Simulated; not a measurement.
`C[SiH](O)CF` + H–F → `C[SiH](O)F` + `CF` at 400 K and 1 bar (ligand exchange at the Si–C bond).

Calculated with an electronic-structure code (gas phase, PBE0-D4/def2-TZVP geometries, no zero-point term in ΔE). CBS: MP2 limit from def2 TZ/QZ plus the TZ coupled-cluster correction, frozen cores. This one scheme is used for every species. One conformer a species, not always the lowest.

```csv
species,CCSD(T)/CBS energy (Eh),H − E (kJ/mol),S (J/(mol·K))
`C[SiH](O)CF`,-544.41681,271.0,395.3
H–F,-100.39570,36.5,182.2
`C[SiH](O)F`,-505.24344,193.1,344.5
`CF`,-139.63461,117.5,234.3
```

H − E and S are ideal-gas, rigid-rotor, harmonic terms from PBE0-D4/def2-TZVP, for one conformer and one mirror image of each species. 1 Eh = 2625.50 kJ/mol, R = 8.31446 J/(mol·K).

Problem. By hand: ΔE, ΔH, ΔS and ΔG.

Solution. ΔE = (-505.24344) + (-139.63461) − (-544.41681) − (-100.39570) = -0.06554 Eh = -172.1 kJ/mol. Δ(H − E) = 193.1 + 117.5 − 271.0 − 36.5 = 3.1, so ΔH = -169.0 kJ/mol. ΔS = 344.5 + 234.3 − 395.3 − 182.2 = 1.3 J/(mol·K). ΔG = -169.0 − 400 × (1.3)/1000 = -169.5 kJ/mol.

Problem. By hand: the equilibrium constant, and the temperature at which ΔG would vanish if ΔH and ΔS stayed fixed.

Solution. log₁₀ K = −ΔG/(RT ln 10) = 22.1. ΔH and −TΔS have one sign here, so there is no such temperature. One of them is within its doubt of zero, so this could turn.

The number of gas molecules stays the same, so ΔS is small and ΔH decides. A doubt of 5 kJ/mol in ΔE shifts log₁₀ K by 0.7 here. Other conformers and mirror images would add mixing entropy, several J/(mol·K) or more a flexible species. Modes under 60 cm⁻¹, often nearly free rotors, make the harmonic entropy too high. These are equilibria of isolated gas molecules and say nothing of rates. Largest T1 diagnostic: 0.011 (customary marks: 0.02 for closed shells, 0.045 for open ones).

Wall-clock times of runs on species here (2 to 12 atoms): PBE0-D4/def2-TZVP relaxation (4 runs), 0.76 to 34 s each; PBE0-D4/def2-TZVP vibrational analysis (4 runs), 1.2 s to 2.9 min each. They ran on 2 to 4 threads of Intel Xeon Platinum 8259CL (where recorded). Some hosts were shared, so the times are rough. The program was a development build.
